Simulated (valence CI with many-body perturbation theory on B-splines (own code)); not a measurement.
# Rn⁷³⁺: one-electron terms

Computed by valence CI with perturbative core correlation (CI+MBPT): three valence electrons over a frozen Dirac-Fock core [Ne], radial functions for each j: 11 s, 11 p, 10 d, 8 f, 5 g, 2 h, with the one-electron correlation potential Σ1 (screened to all orders), the two-electron term Σ2, the three-electron term Σ3, Breit, model QED; selected single and double excitations, second order for the rest, scaled by the run's own slope (own B-spline code, finite nucleus).

No measured spectrum was set against this ion. As an estimate, large intervals hold to a few tenths of a per cent, small ones and those within an open d or f shell to about a per cent.

These are the spectroscopic orbitals of the CI (the correlating ones are not listed), shaped by the core and the other valence electrons. h is the expectation value of the core's Dirac-Fock operator, without the valence repulsion; Σ1 is computed up to l = 3 at one energy for each symmetry, that of its lowest orbital but kept below the first core excitation, so for empty shells it is not the orbital's own correlation shift; Breit and QED include the response of the core.

| Orbital | h (hartree) | Σ1 (cm⁻¹) | Breit (cm⁻¹) | QED (cm⁻¹) | ⟨r⟩ (bohr) |
| --- | --- | --- | --- | --- | --- |
| 3s1/2 | -378.72 | -8111 | 84603 | 74070 | 0.1506 |
| 4s1/2 | -205.08 | -2755 | 32669 | 29759 | 0.2798 |
| 5s1/2 | -128.14 | -1270 | 15536 | 14597 | 0.4503 |
| 6s1/2 | -87.536 | -695 | 8678 | 8223 | 0.6610 |
| 7s1/2 | -63.546 | -422 | 5335 | 5080 | 0.9123 |
| 8s1/2 | -48.211 | -276 | 3512 | 3355 | 1.204 |
| 3p1/2 | -371.18 | -10788 | 142689 | 8912 | 0.1406 |
| 4p1/2 | -201.97 | -3606 | 55187 | 3580 | 0.2716 |
| 5p1/2 | -126.59 | -1672 | 26398 | 1777 | 0.4432 |
| 6p1/2 | -86.654 | -917 | 14801 | 1007 | 0.6554 |
| 7p1/2 | -62.999 | -559 | 9120 | 625 | 0.9080 |
| 8p1/2 | -47.848 | -366 | 6015 | 414 | 1.201 |
| 3p3/2 | -342.58 | -8360 | 71077 | 13219 | 0.1540 |
| 4p3/2 | -190.26 | -2977 | 28121 | 5406 | 0.2895 |
| 5p3/2 | -120.71 | -1417 | 15708 | 2715 | 0.4657 |
| 6p3/2 | -83.302 | -789 | 8910 | 1552 | 0.6825 |
| 7p3/2 | -60.91 | -485 | 5535 | 968 | 0.9398 |
| 8p3/2 | -46.46 | -320 | 3674 | 645 | 1.237 |
| 3d3/2 | -334.17 | -10793 | 62653 | -1410 | 0.1308 |
| 4d3/2 | -187.05 | -3122 | 23078 | -352 | 0.2682 |
| 5d3/2 | -119.14 | -1407 | 11037 | -134 | 0.4460 |
| 6d3/2 | -82.414 | -767 | 6169 | -64.0 | 0.6642 |
| 7d3/2 | -60.36 | -467 | 3802 | -35.5 | 0.9230 |
| 3d5/2 | -327.81 | -8871 | 29910 | 1865 | 0.1348 |
| 4d5/2 | -184.32 | -2546 | 10756 | 980 | 0.2732 |
| 5d5/2 | -117.73 | -1151 | 5329 | 538 | 0.4520 |
| 6d5/2 | -81.6 | -629 | 2986 | 321 | 0.6714 |
| 7d5/2 | -59.847 | -384 | 1844 | 206 | 0.9314 |
| 4f5/2 | -182.67 | -2625 | 2439 | -414 | 0.2365 |
| 5f5/2 | -116.91 | -1278 | 1670 | -214 | 0.4163 |
| 6f5/2 | -81.134 | -720 | 1024 | -123 | 0.6367 |
| 7f5/2 | -59.557 | -447 | 681 | -77.5 | 0.8976 |
| 4f7/2 | -181.48 | -2409 | 799 | 246 | 0.2390 |
| 5f7/2 | -116.3 | -1164 | 540 | 125 | 0.4192 |
| 6f7/2 | -80.777 | -654 | 317 | 72.7 | 0.6400 |
| 7f7/2 | -59.332 | -405 | 210 | 46.0 | 0.9014 |
| 5g7/2 | -116.17 |  | 59.8 | -110 | 0.3672 |
| 6g7/2 | -80.696 |  | 58.9 | -64.7 | 0.5883 |
| 7g7/2 | -59.279 |  | 45.4 | -41.1 | 0.8500 |
| 5g9/2 | -115.81 |  | 14.7 | 84.2 | 0.3691 |
| 6g9/2 | -80.487 |  | 14.4 | 48.5 | 0.5903 |
| 7g9/2 | -59.147 |  | 10.6 | 30.4 | 0.8523 |
| 6h9/2 | -80.477 |  |  |  | 0.5235 |
| 6h11/2 | -80.339 |  |  |  | 0.5250 |

Among the shells of the start configuration 3s2 3p1, Σ1 is largest in size for 3p1/2, where it is 0.013 % of h.

Lowest root of each symmetry, sizes in configuration state functions:

```
   J  Parity  Roots  Reference  Variational  Second order  Change by selected CI (cm⁻¹)  Change by second order (cm⁻¹)
 1/2    even     17         93        10177          8422                         -7222                              0
 3/2    even     23        146        16402         19480                         -4536                              0
 5/2    even     21        149        18214         20134                         -5649                             -1
 7/2    even     12        108        16770         14942                         -6711                             -1
 9/2    even      8         68        13284         20203                         -6226                             -2
11/2    even      2         27         7364         14079                        -11436                             -3
 1/2     odd     17         93        10182          9340                         -7032                              0
 3/2     odd     25        149        17098         18835                         -6222                              0
 5/2     odd     20        148        17766         23071                         -6330                             -1
 7/2     odd     14        115        16190         21505                         -6791                             -1
 9/2     odd      7         66        12241         18837                         -3900                             -2
11/2     odd      3         31         9010         17326                         -8362                             -2
```

Time and hardware: a run of the calculation behind this needed 37 s of wall time on one thread of AMD EPYC 9B45 (Zen 5). The host was shared with other jobs, which can slow a run.
